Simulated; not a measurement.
Values are calculated unless marked as measured or tabulated.
Cm29+, configuration [Kr] 4d10 4f14 5s2 5p5.

Code: a radial shooting solver on a logarithmic mesh with Libxc functionals. Model: scalar-relativistic Kohn-Sham, BLYP, spin-polarised, spherical densities, finite nucleus; open shells are filled with parallel spins first (spin-orbit coupling, left out, can overturn this in heavy ions); Fermi nuclear charge, rms radius 5.8153 fm.

Energy parts (eV):
part                       energy
total                  -839438.51
kinetic                1006313.32
electron-nucleus      -2086239.42
Hartree                 253518.50
exchange-correlation    -13030.91

Orbitals (lengths in bohr, moments of r in powers of bohr; <r^-3> diverges for s and p1/2; r(90%) holds 90 % of the orbital's charge):
1s up: occ. 1; eigenvalue (eV) -129531.5; <r^4> 1.557e-07; r(90%) 0.0238; <r> 0.01280
1s down: occ. 1; eigenvalue (eV) -129531.2; <r^4> 1.557e-07; r(90%) 0.0238; <r> 0.01280
2s up: occ. 1; eigenvalue (eV) -25287.32; <r^4> 0.00002085; r(90%) 0.0841; <r> 0.05370
2s down: occ. 1; eigenvalue (eV) -25287.13; <r^4> 0.00002085; r(90%) 0.0841; <r> 0.05370
2p up: occ. 3; eigenvalue (eV) -20844.19; <r^4> 0.00001982; r(90%) 0.0829; <r> 0.05063; <r^-3> 57080
2p down: occ. 3; eigenvalue (eV) -20843.90; <r^4> 0.00001982; r(90%) 0.0829; <r> 0.05063; <r^-3> 57080
3s up: occ. 1; eigenvalue (eV) -7065.581; <r^4> 0.0007306; r(90%) 0.204; <r> 0.1385
3s down: occ. 1; eigenvalue (eV) -7065.348; <r^4> 0.0007306; r(90%) 0.204; <r> 0.1385
3p up: occ. 3; eigenvalue (eV) -5843.226; <r^4> 0.0008985; r(90%) 0.215; <r> 0.1437; <r^-3> 14120
3p down: occ. 3; eigenvalue (eV) -5842.973; <r^4> 0.0008985; r(90%) 0.215; <r> 0.1437; <r^-3> 14120
3d up: occ. 5; eigenvalue (eV) -4851.306; <r^4> 0.0006956; r(90%) 0.202; <r> 0.1309; <r^-3> 1508
3d down: occ. 5; eigenvalue (eV) -4851.059; <r^4> 0.0006956; r(90%) 0.202; <r> 0.1309; <r^-3> 1508
4s up: occ. 1; eigenvalue (eV) -2413.914; <r^4> 0.01411; r(90%) 0.424; <r> 0.2972
4s down: occ. 1; eigenvalue (eV) -2413.513; <r^4> 0.01410; r(90%) 0.424; <r> 0.2972
4p up: occ. 3; eigenvalue (eV) -2011.800; <r^4> 0.01972; r(90%) 0.462; <r> 0.3209; <r^-3> 3862
4p down: occ. 3; eigenvalue (eV) -2011.376; <r^4> 0.01970; r(90%) 0.462; <r> 0.3209; <r^-3> 3863
4d up: occ. 5; eigenvalue (eV) -1632.090; <r^4> 0.02375; r(90%) 0.487; <r> 0.3304; <r^-3> 382.6
4d down: occ. 5; eigenvalue (eV) -1631.614; <r^4> 0.02370; r(90%) 0.486; <r> 0.3303; <r^-3> 382.8
4f up: occ. 7; eigenvalue (eV) -1240.962; <r^4> 0.02349; r(90%) 0.488; <r> 0.3190; <r^-3> 88.63
4f down: occ. 7; eigenvalue (eV) -1240.467; <r^4> 0.02341; r(90%) 0.488; <r> 0.3188; <r^-3> 88.70
5s up: occ. 1; eigenvalue (eV) -1091.828; <r^4> 0.1875; r(90%) 0.806; <r> 0.5778
5s down: occ. 1; eigenvalue (eV) -1089.639; <r^4> 0.1872; r(90%) 0.806; <r> 0.5775
5p up: occ. 3; eigenvalue (eV) -948.4491; <r^4> 0.2687; r(90%) 0.882; <r> 0.6307; <r^-3> 1195
5p down: occ. 2; eigenvalue (eV) -946.0791; <r^4> 0.2687; r(90%) 0.882; <r> 0.6306; <r^-3> 1197

The highest occupied level is 5p down at -946.08 eV. The spin density at the nucleus is -37.09 e/bohr^3 (1s -16.34, 2s 5.39, 3s 6.37, 4s 2.79, 5s -35.29). The density falls to 0.001 e/bohr^3 at r = 1.43 bohr. The electron density at the nucleus is 9.656e+06 e/bohr^3 (large components only). For comparison, the ionisation energy in NIST's Atomic Spectra Database is 950 eV (theoretical). In exact Kohn-Sham theory the highest level is minus the ionisation energy, but local and semilocal functionals leave it too shallow, through self-interaction and a potential that decays too fast; potentials with the right tail come closer. Spin moment in Bohr magnetons: 1. Summed over all electrons, <r^2> = 7.176 bohr^2, which gives a Langevin (diamagnetic) susceptibility term of -5.68 x 10^-6 cm^3/mol.

Time and hardware: the calculation behind this needed 0.27 s on one thread (processor not recorded).
